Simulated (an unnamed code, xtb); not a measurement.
## Two structures of C6H9Ga

Structure I is `C#[C][Ga]1[CH2]CC[CH2]1`, a singlet and structure II is a singlet given by its coordinates. Both are isolated molecules in the gas phase, relaxed with B3LYP-D3(BJ)/def2-SVP; the shapes shown needn't be the lowest conformers.

I (Å):

| atom | x (Å) | y (Å) | z (Å) |
| --- | --- | --- | --- |
| C | -2.3200 | -3.5317 | 1.8980 |
| C | -1.5973 | -2.7911 | 1.2497 |
| C | -0.5191 | 0.3321 | -0.1136 |
| C | 0.4993 | 0.4602 | -1.2666 |
| C | 1.6751 | -0.5306 | -1.0914 |
| C | 1.1666 | -1.9701 | -0.8632 |
| Ga | -0.4649 | -1.6289 | 0.2257 |
| H | -2.9561 | -4.1830 | 2.4701 |
| H | -1.5067 | 0.7527 | -0.3541 |
| H | -0.1603 | 0.8577 | 0.7906 |
| H | 0.8864 | 1.4895 | -1.3615 |
| H | -0.0068 | 0.2342 | -2.2235 |
| H | 2.3531 | -0.4663 | -1.9600 |
| H | 2.2701 | -0.2134 | -0.2148 |
| H | 0.8630 | -2.4378 | -1.8179 |
| H | 1.9189 | -2.6328 | -0.4103 |

II (Å):

```xyz
16

C    -1.3743   -3.2003    0.8556
C    -1.0046   -2.5793   -0.2269
C    -0.7467   -1.6274   -1.1270
C     0.5723   -0.9044   -1.2572
C     0.4344    0.6223   -1.1830
C     1.7614    1.3526   -1.3798
Ga   -2.0288   -1.3727    1.6434
H    -1.3101   -4.2693    1.0706
H    -1.5047   -1.4202   -1.8941
H     1.0389   -1.1709   -2.2249
H     1.2634   -1.2557   -0.4732
H    -0.0064    0.8905   -0.2068
H    -0.2943    0.9568   -1.9429
H     2.2015    1.1252   -2.3650
H     2.4974    1.0559   -0.6141
H     1.6344    2.4445   -1.3148
```

Close contacts (Å): C1–C2 1.30, C1–Ga7 2.09, C2–C3 1.34, C2–Ga7 2.45, C3–C4 1.51, C4–C5 1.53, C5–C6 1.53, C1–H8 1.09, C3–H9 1.10, C4–H10 1.11, C4–H11 1.10, C5–H12 1.10, C5–H13 1.10, C6–H14 1.10, C6–H15 1.10, C6–H16 1.10.

Question: Estimate which is lower in electronic energy at CCSD(T)/def2-SVP + ΔMP2/def2-TZVPP, and by roughly how much.

Answer: Not settled: CCSD(T)/def2-SVP + ΔMP2/def2-TZVPP gives E(II) − E(I) = +2.4 kcal/mol, but this leans on the basis-set step: CCSD(T) alone gives −1.4 kcal/mol.

The same difference at several levels:

| level | geometry | E(II) − E(I) (kcal/mol) | departure from the last row (kcal/mol) | job, with rough time for the two |
| --- | --- | --- | --- | --- |
| B3LYP-D3(BJ)/def2-SVP | B3LYP-D3(BJ)/def2-SVP | −10.8 | −13.2 | optimisation, 75 s |
| HF/def2-SVP | B3LYP-D3(BJ)/def2-SVP | −1.2 | −3.6 | part of the CCSD(T) run |
| MP2/def2-SVP | B3LYP-D3(BJ)/def2-SVP | +4.0 | +1.5 | part of the CCSD(T) run |
| CCSD(T)/def2-SVP | B3LYP-D3(BJ)/def2-SVP | −1.4 | −3.8 | single point |
| CCSD(T)/def2-SVP + ΔMP2/def2-TZVPP | B3LYP-D3(BJ)/def2-SVP | +2.4 |  | single point, 2.2 min |

B3LYP-D3(BJ)/def2-SVP, HF/def2-SVP, CCSD(T)/def2-SVP put the two in the other order. The largest departure from CCSD(T)/def2-SVP + ΔMP2/def2-TZVPP is that of B3LYP-D3(BJ)/def2-SVP, 13.2 kcal/mol. Levels run at GFN2-xTB geometries aren't shown. The last row adds to CCSD(T) the change of the MP2 difference between the two basis sets, here +3.8 kcal/mol, a large step that makes the value less sure.

With thermal terms from frequencies at re-optimised GFN2-xTB minima (ideal gas, soft modes damped towards free rotors, one conformer each, 298.15 K, 1 atm): the zero-point term adds +1.9 kcal/mol; ΔH is +4.3 and ΔG +3.4 kcal/mol.

The correlated steps freeze 15 core orbitals; the filled d shell of Ga is correlated, in a basis made for valence electrons. Codes used: unnamed code, xtb 6.7.1; the last row on 4 threads of Arm Neoverse V1 on a shared host.

Wall times with 16 atoms in the input: unnamed code (10 runs), 0.5 to 53 s each. They ran on 4 threads of Arm Neoverse V1. Each time covers all that its run computed. The machines were shared with other jobs. The unnamed code was a development build.
